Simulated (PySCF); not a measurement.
triflic acid (CHF3O3S), singlet, at a GFN2-xTB geometry; CAMB3LYP/6-31G run with PySCF.

A correct input:

PySCF was given this input:
```python
from pyscf import gto, scf, dft

mol = gto.M(
    atom='''
O     1.41469782   -0.49779905   -1.06169565
S     0.80886675    0.30104012    0.16311669
O     1.27034678   -0.28302073    1.37173556
O     0.90598970    1.68891681   -0.07270317
C    -0.97345522   -0.20872619   -0.06496558
F    -1.73274043    0.25154402    0.91428660
F    -1.43423367    0.23041401   -1.22337302
F    -1.01685156   -1.53813106   -0.06070275
H     1.82502020   -1.32350365   -0.79066498
''',
    basis='6-31g',
    verbose=3,
)

mf = dft.RKS(mol)
mf.xc = 'camb3lyp'
mf.kernel()
mf.analyze()
```

It converges to -961.39131 Eh.

Edit:
```diff
 ''',
-    basis='6-31g',
+    basis='6-1g',
 )
```

### Question
What does the program do after this edit?

### Answer
The basis name is misspelt as 6-1g. The run stops with an error: `pyscf.lib.exceptions.BasisNotFoundError: 6-1g`.

Edit:
```diff
 mf.xc = 'camb3lyp'
+mf.grids.level = 0
 mf.kernel()
```

### Question
What does the program do after this edit?

### Answer
grids.level = 0 is too coarse. The run ends without an error, but with the wrong result: -961.44078 Eh against -961.39131 Eh for the correct input (-31.05 kcal/mol). Signs: electrons on the grid 74.010 in place of 74.000.

Edit:
```diff
     basis='6-31g',
+    charge=1,
 )
```

### Question
Predict the outcome of the edited job.

### Answer
The charge was typed as 1. The run stops with an error: `RuntimeError: Electron number 73 and spin 0 are not consistent`.
